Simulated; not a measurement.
A nudged elastic band was laid between two geometries of BH4OSbTe (8 atoms, charge 0, multiplicity 1).

The calculation used RKS B3LYP-D4/def2-SVP.

```
movable images  : 7
climbing image  : yes
spring          : 5.0 eV/Å²
optimiser       : quadratic models (default)
start path      : IDPP
force threshold : 0.05 eV/Å
iteration limit : 60
end points      : relaxed
```

Initial state:

```xyz
8
Properties=species:S:1:pos:R:3
B -0.620 0.999 -0.262
Sb 0.834 -0.550 -0.998
O 2.275 -0.137 0.343
Te -1.233 -0.955 1.012
H -1.533 1.263 -1.002
H -0.188 1.787 0.539
H 2.883 -0.887 0.406
H -2.326 -1.577 -0.095
```

Final state:

```xyz
8
Properties=species:S:1:pos:R:3
B -0.503 0.839 -0.235
Sb 0.834 -0.761 -1.098
O 2.393 -0.508 0.136
Te -1.188 -1.126 0.979
H -1.435 1.227 -0.891
H 0.021 1.554 0.588
H 2.307 0.342 0.595
H -2.337 -1.624 -0.130
```

Question: What changes between the two ends?

Answer: No bond is made or broken. The dihedral Te4–Sb2–O3–H7 goes from 107 to -70°.

Question: Give the energies along the band, and the barrier.

Answer: The forces met the threshold. The highest image is number 3 of 0 to 8, 19.1 kJ/mol above the first end and 23.0 kJ/mol above the last; the last end lies 3.9 kJ/mol below the first. A vibrational analysis at the climbing image gives one clearly imaginary mode, 410i cm⁻¹: a first-order saddle point.

```json
{"image": "0", "path coordinate (Å)": "0.00", "energy (kJ/mol)": "0.0", "dihedral Te4–Sb2–O3–H7 (°)": "107"}
{"image": "1", "path coordinate (Å)": "0.33", "energy (kJ/mol)": "3.1", "dihedral Te4–Sb2–O3–H7 (°)": "85"}
{"image": "2", "path coordinate (Å)": "0.67", "energy (kJ/mol)": "12.9", "dihedral Te4–Sb2–O3–H7 (°)": "54"}
{"image": "3", "path coordinate (Å)": "1.00", "energy (kJ/mol)": "19.1", "dihedral Te4–Sb2–O3–H7 (°)": "20"}
{"image": "4", "path coordinate (Å)": "1.25", "energy (kJ/mol)": "15.4", "dihedral Te4–Sb2–O3–H7 (°)": "-7"}
{"image": "5", "path coordinate (Å)": "1.51", "energy (kJ/mol)": "7.8", "dihedral Te4–Sb2–O3–H7 (°)": "-31"}
{"image": "6", "path coordinate (Å)": "1.76", "energy (kJ/mol)": "1.3", "dihedral Te4–Sb2–O3–H7 (°)": "-50"}
{"image": "7", "path coordinate (Å)": "2.02", "energy (kJ/mol)": "-2.6", "dihedral Te4–Sb2–O3–H7 (°)": "-62"}
{"image": "8", "path coordinate (Å)": "2.27", "energy (kJ/mol)": "-3.9", "dihedral Te4–Sb2–O3–H7 (°)": "-70"}
```

Question: What is the geometry of the highest image?

Answer: 
```xyz
8
Properties=species:S:1:pos:R:3
B -0.578 1.028 -0.225
Sb 0.765 -0.502 -1.189
O 2.445 -0.271 -0.101
Te -1.075 -1.042 0.979
H -1.571 1.329 -0.838
H -0.111 1.748 0.620
H 2.407 -0.655 0.786
H -2.190 -1.691 -0.086
```

Question: What are the harmonic wavenumbers there?

Answer: 410i, 104, 158, 167, 254, 327, 485, 491, 574, 594, 729, 800, 845, 1089, 2099, 2544, 2658, 3827 cm⁻¹.

Run time: 2.6 min on 2 threads of Intel(R) Xeon(R) Platinum 8488C (Sapphire Rapids), on a shared host, peak memory 0.27 GiB.
